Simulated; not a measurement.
Pu4+, configuration [Rn] 5f4.

Calculated with a radial shooting solver on a logarithmic mesh with Libxc functionals: Dirac Kohn-Sham, BLYP, spin-unpolarised, spherical densities, finite nucleus; open shells fill j = l - 1/2 first; Fermi nuclear charge, rms radius 5.8948 fm.

Energy parts (hartree):
part                       energy
total                 -29668.3482
kinetic                36707.1388
electron-nucleus      -76772.9915
Hartree                10895.5077
exchange-correlation    -498.0031

Orbitals (lengths in bohr, moments of r in powers of bohr; <r^-3> diverges for s and p1/2):
1s1/2: occ. 2; eigenvalue (hartree) -4480.539; small-component weight 1.34e-01
2s1/2: occ. 2; eigenvalue (hartree) -844.9887; small-component weight 3.17e-02
2p1/2: occ. 2; eigenvalue (hartree) -816.4769; small-component weight 3.19e-02
2p3/2: occ. 4; eigenvalue (hartree) -659.8613; <r^-3> 38230; small-component weight 2.67e-02
3s1/2: occ. 2; eigenvalue (hartree) -215.9362; small-component weight 1.09e-02
3p1/2: occ. 2; eigenvalue (hartree) -202.7258; small-component weight 1.09e-02
3p3/2: occ. 4; eigenvalue (hartree) -166.4384; <r^-3> 9570; small-component weight 9.36e-03
3d3/2: occ. 4; eigenvalue (hartree) -145.2896; <r^-3> 1707; small-component weight 9.26e-03
3d5/2: occ. 6; eigenvalue (hartree) -138.0133; <r^-3> 1297; small-component weight 8.88e-03
4s1/2: occ. 2; eigenvalue (hartree) -56.83722; small-component weight 3.99e-03
4p1/2: occ. 2; eigenvalue (hartree) -50.80043; small-component weight 3.90e-03
4p3/2: occ. 4; eigenvalue (hartree) -41.23509; <r^-3> 2555; small-component weight 3.31e-03
4d3/2: occ. 4; eigenvalue (hartree) -31.56718; <r^-3> 429.6; small-component weight 3.10e-03
4d5/2: occ. 6; eigenvalue (hartree) -29.81944; <r^-3> 317.4; small-component weight 2.96e-03
4f5/2: occ. 6; eigenvalue (hartree) -17.10018; <r^-3> 79.42; small-component weight 2.62e-03
4f7/2: occ. 8; eigenvalue (hartree) -16.63612; <r^-3> 74.11; small-component weight 2.56e-03
5s1/2: occ. 2; eigenvalue (hartree) -13.91548; small-component weight 1.31e-03
5p1/2: occ. 2; eigenvalue (hartree) -11.52261; small-component weight 1.22e-03
5p3/2: occ. 4; eigenvalue (hartree) -9.19040; <r^-3> 620.8; small-component weight 1.01e-03
5d3/2: occ. 4; eigenvalue (hartree) -5.66230; <r^-3> 87.47; small-component weight 8.17e-04
5d5/2: occ. 6; eigenvalue (hartree) -5.31283; <r^-3> 63.70; small-component weight 7.72e-04
6s1/2: occ. 2; eigenvalue (hartree) -3.26021; small-component weight 3.36e-04
6p1/2: occ. 2; eigenvalue (hartree) -2.53470; small-component weight 2.76e-04
6p3/2: occ. 4; eigenvalue (hartree) -2.11622; <r^-3> 108.6; small-component weight 2.17e-04
5f5/2: occ. 4; eigenvalue (hartree) -1.58185; <r^-3> 8.134; small-component weight 3.93e-04
5f7/2: occ. 0; eigenvalue (hartree) -1.53659; <r^-3> 7.441; small-component weight 3.78e-04
6d3/2: occ. 0; eigenvalue (hartree) -1.25297; <r^-3> 10.39; small-component weight 1.25e-04
6d5/2: occ. 0; eigenvalue (hartree) -1.21178; <r^-3> 7.540; small-component weight 1.18e-04
7s1/2: occ. 0; eigenvalue (hartree) -1.16285; small-component weight 8.34e-05
7p1/2: occ. 0; eigenvalue (hartree) -0.96033; small-component weight 6.94e-05
7p3/2: occ. 0; eigenvalue (hartree) -0.86606; <r^-3> 26.13; small-component weight 6.13e-05

The highest occupied level is 5f5/2 at -43.044 eV. The density falls to 0.001 e/bohr^3 at r = 3.38 bohr. The electron density at the nucleus is 7.247e+06 e/bohr^3. For comparison, the ionisation energy in NIST's Atomic Spectra Database is 49 eV (theoretical). In exact Kohn-Sham theory the highest level is minus the ionisation energy, but local and semilocal functionals leave it too shallow, through self-interaction and a potential that decays too fast; potentials with the right tail come closer. Summed over all electrons, <r^2> = 46.95 bohr^2, which gives a Langevin (diamagnetic) susceptibility term of -37.2 x 10^-6 cm^3/mol.

Beside tabulated values, note that spin-unpolarised runs miss the spin-polarisation part of the exchange energy of open shells.

The calculation behind this took 0.19 s of wall time on one thread (processor not recorded).
